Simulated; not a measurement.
Species: neutral silicon. Configuration: [Ne] 3s2 3p2.

Method: non-relativistic Kohn-Sham, exchange-only B88, spin-polarised, spherical densities, point nucleus; open shells are filled with parallel spins first; computed with a radial shooting solver on a logarithmic mesh with Libxc functionals.

Energy parts (eV):
part                  energy
total              -7860.147
kinetic             7860.147
electron-nucleus  -18757.500
Hartree             3588.045
exchange            -550.839

Orbitals (lengths in bohr, moments of r in powers of bohr; r(90%) holds 90 % of the orbital's charge):
orbital  occ.  eigenvalue (eV)      <r^4>   <1/r>  r(90%)    <r^2>
1s up       1        -1781.299  0.0007271   13.57   0.199  0.01677
1s down     1        -1781.152  0.0007269   13.57   0.199  0.01677
2s up       1        -137.5444     0.2818   2.566   0.900   0.3894
2s down     1        -137.3714     0.2802   2.565   0.899   0.3889
2p up       3         -94.4936     0.3020   2.457   0.906   0.3667
2p down     3         -94.2605     0.2984   2.457   0.905   0.3656
3s up       1         -10.7215      52.23  0.6245    3.32    5.506
3s down     1          -8.5666      55.56  0.6298    3.35    5.572
3p up       2          -4.0726      174.6  0.4830    4.45    9.434
3p down     0          -2.0286      310.8  0.4585    5.03    11.61

The highest occupied level is 3p up at -4.073 eV. Spin moment in Bohr magnetons: 2. Virial ratio -V/T = 2.00000. Summed over all electrons, <r^2> = 32.96 bohr^2, which gives a Langevin (diamagnetic) susceptibility term of -26.1 x 10^-6 cm^3/mol.

Cost: the calculation behind this needed 0.12 s of wall time on one thread (processor not recorded).
